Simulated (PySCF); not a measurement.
# From a computed spectrum to the compound

A species of 11 atoms with charge 2 has these harmonic modes (PBE0, small Gaussian bases with core potentials, PySCF 2.14.0):

| cm⁻¹ | km/mol | symmetry |
| --- | --- | --- |
| 270 | 0.9 | e1 |
| 270 | 0.9 | e1 |
| 330 | 3.9 | a1 |
| 566 | 0.0 | e2 |
| 566 | 0.0 | e2 |
| 842 | 0.0 | e2 |
| 842 | 0.0 | e2 |
| 869 | 121.5 | a1 |
| 896 | 5.7 | e1 |
| 896 | 5.7 | e1 |
| 957 | 0.0 | e2 |
| 957 | 0.0 | e2 |
| 1036 | 18.2 | e1 |
| 1036 | 18.2 | e1 |
| 1082 | 0.0 | e2 |
| 1082 | 0.0 | e2 |
| 1154 | 5.7 | a1 |
| 1273 | 0.0 | a2 |
| 1428 | 0.0 | e2 |
| 1428 | 0.0 | e2 |
| 1474 | 24.4 | e1 |
| 1474 | 24.4 | e1 |
| 3214 | 0.0 | e2 |
| 3214 | 0.0 | e2 |
| 3224 | 86.6 | e1 |
| 3224 | 86.6 | e1 |
| 3234 | 10.4 | a1 |

Q: Which species is it, and in which structure?

A: [Nd(Cp)]2+ (singlet in the valence; each metal's 4f electrons, 3 of them, lie in its core potential, out of spins and levels):
```xyz
11

Nd    0.0000    0.0000   -0.7166
C     1.2099    0.0000    1.5600
C     0.3739    1.1507    1.5600
C    -0.9788    0.7111    1.5600
C    -0.9788   -0.7111    1.5600
C     0.3739   -1.1507    1.5600
H     2.3042    0.0000    1.6065
H     0.7121    2.1914    1.6065
H    -1.8642    1.3544    1.6065
H    -1.8642   -1.3544    1.6065
H     0.7120   -2.1915    1.6065
```
Ideal gas at 298.15 K and 1 bar: S = 317.9 J/(mol K), Cp = 87.2 J/(mol K), H − H(0 K) = 15.8 kJ/mol (rigid rotor, harmonic modes, spin degeneracy alone, that of the 4f electrons in the core included). An lcecp potential fixes the number of 4f electrons, so in runs with it no electron can move into or out of that shell.
 This is one of several that fit.

Run time: the PySCF run behind this (11 atoms in its input) took 90 s of wall time on 2 threads of Arm Neoverse V1. The host was shared with other jobs.
